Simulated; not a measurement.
Computed with an electronic-structure code on PBE0-D4/def2-TZVP structures; ΔE is electronic, products minus reactants. CCSD(T)/CBS adds triple-zeta CCSD(T) − MP2 to the extrapolated MP2 energy (def2 sets, frozen cores). Functionals use def2-TZVPP. B3LYP here is the variant with VWN-RPA as its local correlation; programs differ in this. One conformer a species, not always the lowest.

Consider the formal exchange of groups at a B–B bond: `BBC=C` + `CBS` → `BCBS` + `BC=C`.

Problem. Is it downhill or uphill in electronic energy at CCSD(T)/CBS, and by how much? (An estimate is asked.)

Solution. Computed: Downhill: ΔE = -6.1 kcal/mol.

Problem. What do these levels give: r2SCAN-D4, B97M-V, PBE0-D4, B3LYP-D4, r2SCAN, SCS-MP2/def2-TZVPP? (An estimate is asked.)

Solution. Computed: r2SCAN-D4 -4.4, B97M-V -3.0, PBE0-D4 -4.6, B3LYP-D4 -4.9, r2SCAN -4.4, SCS-MP2/def2-TZVPP -7.3 kcal/mol.

Largest T1 diagnostic among the species: 0.014.

Leaving LDA and LC-ωPBE aside and taking each functional with its dispersion term where it has one, the values, not all of them listed here, spread over 3.0 kcal/mol, from ωB97M-V to B97M-V. In def2-TZVPP, CCSD(T) changes the Hartree–Fock value by −0.8 kcal/mol (the triples alone add −0.4 kcal/mol) and MP2 changes it by −2.3 kcal/mol. From BLYP to BHLYP (50 % exact exchange), in def2-TZVPP and without D4, ΔE moves by −1.4 kcal/mol.

Wall times of runs on species here (8 to 10 atoms): PBE0-D4/def2-TZVPP single point (4 runs), 2 to 9.6 s each; PBE0-D4/def2-TZVP vibrational analysis (4 runs), 58 s to 5.5 min each. They ran on 2 threads of Arm Neoverse V1 or Intel Xeon at 2.5 GHz (where recorded). Some hosts were shared, so the times are rough. The program was a development build.
